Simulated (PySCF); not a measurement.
Identify the unknown among the candidates.

All candidates are C4H6F2OSi.

- UV, first state: lowest singlet excitation: 2.75 eV (450 nm, f = 0.001) [TDDFT B3LYP/def2-SVPD]
- 1H NMR: chemical shifts (computed TMS as zero) by class: 7.34 (1 H), 6.72 (1 H), 5.97 (1 H), 5.40 (1 H), 5.16 (1 H), 5.14 (1 H) ppm [GIAO PBE0/pcSseg-1]
- Rotational structure: rotational constants A, B, C: 3.422, 0.898, 0.745 GHz [GFN2-xTB]
- Dipole: 2.50 D [B3LYP/def2-SVPD]
- 13C NMR: chemical shifts (computed TMS as zero) by class: 230.7 (1 C), 139.9 (1 C), 135.0 (1 C), 81.0 (1 C) ppm [GIAO PBE0/pcSseg-1]
- NMR, other nuclei: isotropic shieldings of nuclei other than C and H, by class: -469 (1 O), 387 (1 F), 486 (1 F), 361 (1 Si) ppm [GIAO PBE0/pcSseg-1]

The electronic properties come from PySCF, for the isolated species, density fitting. Levels stand in brackets. Geometry: GFN2-xTB, one conformer, isolated molecule. NMR classes are plain means over equivalent atoms (diastereotopic ones count apart unless rotation or inversion swaps them), as if these changed places fast.

Question: Which candidate is it?
A. `C=CC(=O)[Si@H](F)CF`
B. `O=C/C([SiH3])=C\C(F)F`
C. `FC(F)=C1CCO[SiH2]1`
D. `O=C/C=C(/F)[SiH2]CF`

Answer: A. It is `C=CC(=O)[Si@H](F)CF`. Numbering: `[CH2:1]=[CH:2][C:3](=[O:4])[Si@H:5]([F:6])[CH2:7][F:8]`. Its formula, C4H6F2OSi, gives 2 degrees of unsaturation: 0 rings and 2 π bonds in the structure found. 4 carbons fall into 4 classes; from least to most shielded: carbonyl carbon [C3] (230.7 ppm), alkene CH carbon [C2] (139.9 ppm), terminal =CH2 carbon [C1] (135.0 ppm), sp3 C–F carbon [C7] (81.0 ppm). Hydrogen classes from least to most shielded: 1 H on an alkene CH carbon, C2 (7.34 ppm), 1 H on a terminal =CH2 carbon, C1 (6.72 ppm), 1 H on a terminal =CH2 carbon, C1 (5.97 ppm), 1 H on a fluorine-bound silicon, Si5 (5.40 ppm), 1 H on an sp3 C–F carbon, C7 (5.16 ppm), 1 H on an sp3 C–F carbon, C7 (5.14 ppm). The other shieldings belong to: -469 ppm, carbonyl oxygen [O4]; 387 ppm, silicon-bound fluorine [F6]; 486 ppm, alkyl fluorine [F8]; 361 ppm, fluorine-bound silicon [Si5]. S1 is mainly HOMO→LUMO (weight 0.99); the largest Löwdin shares of the orbital it empties are 0.51 on the carbonyl oxygen, 0.17 on the carbonyl carbon, 0.11 on the fluorine-bound silicon and 0.09 on the alkene CH carbon, of the orbital it fills 0.26 on the carbonyl carbon, 0.23 on the carbonyl oxygen, 0.21 on the terminal =CH2 carbon and 0.14 on the alkene CH carbon. The optimised geometry has point group C1 and is an asymmetric top.

The others, at the same levels:
- `O=C/C([SiH3])=C\C(F)F` fails: its computed 13C shifts are 201.7 (1 C), 158.4 (1 C), 155.7 (1 C), 115.7 (1 C) ppm, 1H shifts are 10.71 (1 H), 7.44 (1 H), 6.52 (1 H), 4.14 (3 H) ppm and rotational constant A is 2.916 GHz (against 3.422 GHz).
- `FC(F)=C1CCO[SiH2]1` fails: its computed 13C shifts are 166.7 (1 C), 83.8 (1 C), 72.0 (1 C), 30.9 (1 C) ppm, 1H shifts are 5.29 (2 H), 4.35 (2 H), 2.63 (2 H) ppm and rotational constant A is 3.183 GHz (against 3.422 GHz).
- `O=C/C=C(/F)[SiH2]CF` fails: its computed 13C shifts are 211.8 (1 C), 198.5 (1 C), 124.7 (1 C), 78.6 (1 C) ppm, 1H shifts are 9.74 (1 H), 6.70 (1 H), 5.17 (2 H), 4.65 (2 H) ppm and rotational constant A is 1.962 GHz (against 3.422 GHz).

Each candidate is one conformer, not necessarily the lowest. Dipoles, sizes and rotational constants follow the conformer. The torsions of the flexible species, by atom-mapped SMILES:
- `[CH2:1]=[CH:2][C:3](=[O:4])[Si@H:5]([F:6])[CH2:7][F:8]`: C1–C2–C3–O4 -2°, C2–C3–Si5–F6 -32°, C3–Si5–C7–F8 -164°
- `[O:1]=[CH:2]/[C:3]([SiH3:4])=[CH:5]\[CH:6]([F:7])[F:8]`: O1–C2–C3–Si4 0°, C3–C5–C6–F7 -59°
- `[O:1]=[CH:2]/[CH:3]=[C:4](/[F:5])[SiH2:6][CH2:7][F:8]`: O1–C2–C3–C4 0°, C3–C4–Si6–C7 72°, C4–Si6–C7–F8 54°

The conformers of `FC(F)=C1CCO[SiH2]1` aren't listed.

Time and hardware: 8 timed runs behind this (inputs of 14 atoms) took 41 s to 1.7 min of wall time each (median 89 s), on one thread of Arm Neoverse N1 or Intel Xeon at 2.5 GHz. Among them: PBE0/pcSseg-1 NMR shielding (4 runs), 41 to 90 s each; TDDFT B3LYP/def2-SVPD, 1.7 min. This isn't a like-for-like benchmark. The hosts were shared, so the times are rough.
